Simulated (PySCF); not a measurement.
H4Al2Cl2O4, singlet, geometry from GFN2-xTB (such geometries of metal compounds can be far from the true shape). Base run: PySCF with PBE/STO-3G.

Geometry (Å):
```xyz
12

Al     1.4915     0.0130    -0.0212
Al    -1.4966    -0.0192     0.0228
Cl    -0.0200     1.5948    -0.0189
O      2.2577     0.0409     1.4280
H      2.6510     0.0563     2.2836
O      2.2069     0.0008    -1.4963
H      2.5720    -0.0019    -2.3645
Cl     0.0151    -1.6008     0.0283
O     -2.2207    -0.0034     1.4936
H     -2.5886     0.0109     2.3605
O     -2.2515    -0.0508    -1.4322
H     -2.6482    -0.0688    -2.2862
```
All else is at PySCF's defaults.
Base energy -1687.66567 Eh.

The base run was repeated with changes; each row names its change, and settings that it needs were set with it.

```tsv
change	ΔE vs base (mEh)	grid points	electrons on the grid
base	0.000	171680	95.99999
grids.radi_method = mura_knowles	-0.001	160712	95.99999
grids.level = 7	0.025	890272	96.00000
grids.prune = dft.gen_grid.sg1_prune	0.082	68592	96.00000
grids.level = 0	-142.5	13320	96.02778
grids.level = 4	0.023	290632	96.00000
grids.atom_grid = (99, 590)	0.023	376512	96.00000
grids.radi_method = delley	-0.001	179384	95.99999
grids.level = 1	-0.315	55944	96.00011
grids.becke_scheme = stratmann	0.034	171680	95.99998
grids.level = 2	0.150	113592	95.99986
```
